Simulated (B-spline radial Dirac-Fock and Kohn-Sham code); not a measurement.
Ionisation of each subshell: Fr²⁷⁺

System: francium as Fr²⁷⁺, [Kr] 4d10 4f14; nuclear rms radius 5.6951 fm (A = 223).

Input file task.json (cfg lists n, l and occupation; rrms is the nuclear radius in fm):

```json
{"items": [{
  "Z": 87,
  "q": 27,
  "cfg": [[1, 0, 2], [2, 0, 2], [2, 1, 6], [3, 0, 2], [3, 1, 6], [3, 2, 10], [4, 0, 2], [4, 1, 6], [4, 2, 10], [4, 3, 14]],
  "A": 223,
  "rrms": 5.6951,
  "do": ["binding"]
}]}
```

Command: `python xray_run.py task.json out`

Method: ΔSCF Dirac-Fock with Breit, self-energy and vacuum polarisation, finite nucleus, configuration average. Computed with a radial B-spline solver. No correlation. Energies are counted from the vacuum level.

All terms are in eV, carry their sign (relaxation lowers the binding energy) and add up to the binding energy; ⟨r⟩ is the mean radius of the orbital in the initial state.

| subshell | −ε (Koopmans) | relaxation | Gaunt | retardation | self-energy | vacuum polarisation | binding energy | ⟨r⟩ (bohr) |
| --- | --- | --- | --- | --- | --- | --- | --- | --- |
| 1s | 102595.0 | -84.42 | -436.24 | 41.49 | -273.28 | 63.06 | 101905.6 | 0.015 |
| 2s | 19529.9 | -45.56 | -51.69 | 3.91 | -43.13 | 9.50 | 19403.0 | 0.061 |
| 2p1/2 | 18798.5 | -50.77 | -87.74 | 8.77 | -2.74 | 0.89 | 18666.9 | 0.050 |
| 2p3/2 | 15882.7 | -45.89 | -57.24 | 13.18 | -3.88 | -0.28 | 15788.6 | 0.060 |
| 3s | 5432.0 | -20.90 | -10.31 | 0.78 | -10.18 | 2.21 | 5393.6 | 0.159 |
| 3p1/2 | 5102.2 | -22.23 | -17.48 | 1.50 | -0.94 | 0.24 | 5063.3 | 0.150 |
| 3p3/2 | 4431.2 | -19.66 | -11.08 | 2.68 | -1.06 | -0.08 | 4402.0 | 0.167 |
| 3d3/2 | 3904.4 | -22.85 | -8.10 | 0.83 | 0.60 | -0.09 | 3874.8 | 0.145 |
| 3d5/2 | 3765.5 | -21.97 | -5.77 | 0.89 | 0.24 | -0.08 | 3738.8 | 0.150 |
| 4s | 1877.2 | -4.76 | -2.66 | 0.23 | -2.72 | 0.59 | 1867.9 | 0.348 |
| 4p1/2 | 1730.2 | -4.87 | -4.35 | 0.39 | -0.24 | 0.07 | 1721.2 | 0.347 |
| 4p3/2 | 1555.2 | -3.84 | -2.64 | 0.69 | -0.28 | -0.02 | 1549.1 | 0.379 |
| 4d3/2 | 1317.3 | -4.06 | -1.65 | 0.18 | 0.13 | -0.02 | 1311.9 | 0.376 |
| 4d5/2 | 1284.0 | -3.74 | -1.10 | 0.20 | 0.05 | -0.02 | 1279.4 | 0.386 |
| 4f5/2 | 972.4 | -4.31 | -0.33 | 0.00 | 0.10 | -0.01 | 967.9 | 0.375 |
| 4f7/2 | 964.1 | -4.13 | -0.07 | 0.01 | 0.07 | -0.01 | 960.0 | 0.380 |

For the deepest level, K (1s), the Breit terms make up -0.387 % of the binding energy, QED -0.206 % and orbital relaxation -0.083 %.

Spin-orbit splittings: 2p 2878.3 eV, 3p 661.3 eV, 3d 136.0 eV, 4p 172.1 eV, 4d 32.52 eV, 4f 7.88 eV.

Going to the tabulated ground configuration of the next ion removes an electron from N7 (4f7/2), computed at 960.0 eV. NIST lists 910 ± 50 eV as the ionisation energy of this species (theoretical), -49.98 eV from the computed value, within the stated uncertainty.
